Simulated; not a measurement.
`CB(C)[SiH2]F` + H₂Se → `CB(C)[SeH]` + `F[SiH3]` at 600 K and 1 bar (cleavage of the B–Si bond).

Calculated with an electronic-structure code (gas phase, PBE0-D4/def2-TZVP geometries, no zero-point term in ΔE). CCSD(T)/CBS adds triple-zeta CCSD(T) − MP2 to the extrapolated MP2 energy (def2 sets, frozen cores). This one scheme is used for every species. For Se outer-core shells are correlated without core-valence functions, which leaves a few kJ/mol of doubt a bond. Scalar relativity is left out up to krypton. Each species was taken in one conformer, which may not be the lowest.

```csv
species,CCSD(T)/CBS energy (Eh),H − E (kJ/mol),S (J/(mol·K))
`CB(C)[SiH2]F`,-494.64628,324.8,479.6
H₂Se,-2401.89790,57.0,244.8
`CB(C)[SeH]`,-2505.86300,283.9,430.1
`F[SiH3]`,-390.72345,101.0,280.0
```

H − E and S are ideal-gas, rigid-rotor, harmonic terms from PBE0-D4/def2-TZVP, for one conformer and one mirror image of each species. 1 Eh = 2625.50 kJ/mol, R = 8.31446 J/(mol·K).

**Question.** By hand: ΔE, ΔH, ΔS and ΔG.

**Answer.** ΔE = (-2505.86300) + (-390.72345) − (-494.64628) − (-2401.89790) = -0.04227 Eh = -111.0 kJ/mol. Δ(H − E) = 283.9 + 101.0 − 324.8 − 57.0 = 3.1, so ΔH = -107.9 kJ/mol. ΔS = 430.1 + 280.0 − 479.6 − 244.8 = -14.3 J/(mol·K). ΔG = -107.9 − 600 × (-14.3)/1000 = -99.3 kJ/mol.

**Question.** By hand: the equilibrium constant, and the temperature at which ΔG would vanish if ΔH and ΔS stayed fixed.

**Answer.** log₁₀ K = −ΔG/(RT ln 10) = 8.6. ΔG = 0 at ΔH/ΔS = 7545 K, far beyond where these terms or the molecules hold.

The number of gas molecules stays the same, so ΔS is small and ΔH decides. A doubt of 5 kJ/mol in ΔE shifts log₁₀ K by 0.4 here. Other conformers and mirror images would add mixing entropy, several J/(mol·K) or more a flexible species. Modes under 60 cm⁻¹, often nearly free rotors, make the harmonic entropy too high. These are equilibria of isolated gas molecules and say nothing of rates. Largest T1 diagnostic: 0.011 (customary marks: 0.02 for closed shells, 0.045 for open ones).

Wall times of runs on species here (3 to 13 atoms): PBE0-D4/def2-TZVP relaxation (4 runs), 2.8 to 41 s each; PBE0-D4/def2-TZVP vibrational analysis (4 runs), 4.5 s to 2.1 min each. They ran on 2 to 4 threads of various AMD EPYC, Arm Neoverse and Intel Xeon processors (where recorded). Some hosts were shared, and the program was a development build.
